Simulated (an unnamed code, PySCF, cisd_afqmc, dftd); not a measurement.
Species: SO₃, charge 0, singlet. SO3 (sulfur trioxide, SMILES O=S(=O)=O).
B3LYP-D3(BJ)/def2-TZVP minimum from the unnamed code:
```
S
O 1 1.4266
O 1 1.4266 2 120.00
O 1 1.4266 2 120.00 3 180.00
```
Charge 0, spin multiplicity 1.

Wanted: enthalpy of formation at 298 K (by atomisation, with rigid-rotor harmonic-oscillator terms from PySCF's Hessian at B3LYP-D3(BJ)/def2-TZVP and the atoms' measured values of the G2/97 table; no spin-orbit terms), in kcal/mol. Open shells are spin-unrestricted; no spin-orbit coupling. Correlated methods leave the cores frozen. Rows without X2C or -DK are non-relativistic. The Monte Carlo rows (phaseless AFQMC, CISD trial, step 0.005/hartree) carry one-sigma bars that omit the constraint's bias. Outlying blocks are dropped, and bars are widened where a walk drifts. Over all cases where full CI ran beside it in this data, AFQMC minus full CI had a median of +0.1 mEh and passed +0.4 mEh in a tenth of the cases. CBS(X,Y): correlation extrapolated as X^-3, Hartree-Fock from the larger set (Q,5: extrapolated as (X+1)exp(-9√X)). A bracket is a step between two methods taken in the basis named. The functionals are non-relativistic, so their misses hold any scalar relativity. Double hybrids freeze cores in their MP2 part. '+ core + X2C': CCSD(T) terms for core correlation (cc-pwCVTZ, 1s frozen past Ne) and scalar relativity (cc-pVTZ-DK).

Measured: -94.6 kcal/mol, -395.7 kJ/mol (CRC Handbook, as tabulated in the package chemicals); atomic spin-orbit terms, which the calculations lack, would raise the computed values.

```json
[
 {"level": "r2SCAN/def2-TZVPD", "program": "unnamed code", "enthalpy of formation at 298 K (kcal/mol)": "-102.0", "error against that value": "-7.4"},
 {"level": "B3LYP-D3(BJ)/def2-TZVPD", "program": "unnamed code + dftd3", "enthalpy of formation at 298 K (kcal/mol)": "-84.9", "error against that value": "9.7"},
 {"level": "r2SCANh/def2-TZVPD", "program": "unnamed code", "enthalpy of formation at 298 K (kcal/mol)": "-89.6", "error against that value": "5.0"},
 {"level": "CAM-B3LYP/def2-TZVPD", "program": "unnamed code", "enthalpy of formation at 298 K (kcal/mol)": "-84.9", "error against that value": "9.7"},
 {"level": "wB97X-V/def2-TZVPD", "program": "unnamed code", "enthalpy of formation at 298 K (kcal/mol)": "-92.0", "error against that value": "2.6"},
 {"level": "B2PLYP-D3(BJ)/def2-TZVPD", "program": "unnamed code + dftd3", "enthalpy of formation at 298 K (kcal/mol)": "-88.3", "error against that value": "6.3"},
 {"level": "B2GP-PLYP/def2-TZVPD", "program": "unnamed code", "enthalpy of formation at 298 K (kcal/mol)": "-83.7", "error against that value": "10.9"},
 {"level": "MP2/CBS(cc-pV(T+d)Z,cc-pV(Q+d)Z)", "program": "unnamed code", "enthalpy of formation at 298 K (kcal/mol)": "-130.1", "error against that value": "-35.5"},
 {"level": "MP2/CBS(cc-pV(Q+d)Z,cc-pV(5+d)Z)", "program": "unnamed code", "enthalpy of formation at 298 K (kcal/mol)": "-132.8", "error against that value": "-38.2"},
 {"level": "CCSD/cc-pV(5+d)Z", "program": "unnamed code", "enthalpy of formation at 298 K (kcal/mol)": "-70.8", "error against that value": "23.8"},
 {"level": "CCSD(T)/cc-pV(T+d)Z", "program": "unnamed code", "enthalpy of formation at 298 K (kcal/mol)": "-71.8", "error against that value": "22.8"},
 {"level": "CCSDT(Q)/cc-pV(D+d)Z", "program": "unnamed code", "enthalpy of formation at 298 K (kcal/mol)": "-20.7", "error against that value": "73.9"},
 {"level": "AFQMC/CISD/cc-pV(T+d)Z", "program": "cisd_afqmc", "enthalpy of formation at 298 K (kcal/mol)": "-73.3 ± 0.3", "error against that value": "21.3"},
 {"level": "CCSD(T)/CBS(cc-pV(Q+d)Z,cc-pV(5+d)Z) + [AFQMC/CISD - CCSD(T)]/cc-pV(T+d)Z + core + X2C", "program": "unnamed code + cisd_afqmc", "enthalpy of formation at 298 K (kcal/mol)": "-97.5 ± 0.3", "error against that value": "-2.9"},
 {"level": "CCSD(T)/CBS(cc-pV(Q+d)Z,cc-pV(5+d)Z) + [CCSDT(Q) - CCSD(T)]/cc-pV(D+d)Z + core + X2C", "program": "unnamed code", "enthalpy of formation at 298 K (kcal/mol)": "-97.8", "error against that value": "-3.2"}
]
```

The two composite levels lie about 3 kcal/mol below the tabulated value. The missing atomic spin-orbit terms account for part of that.
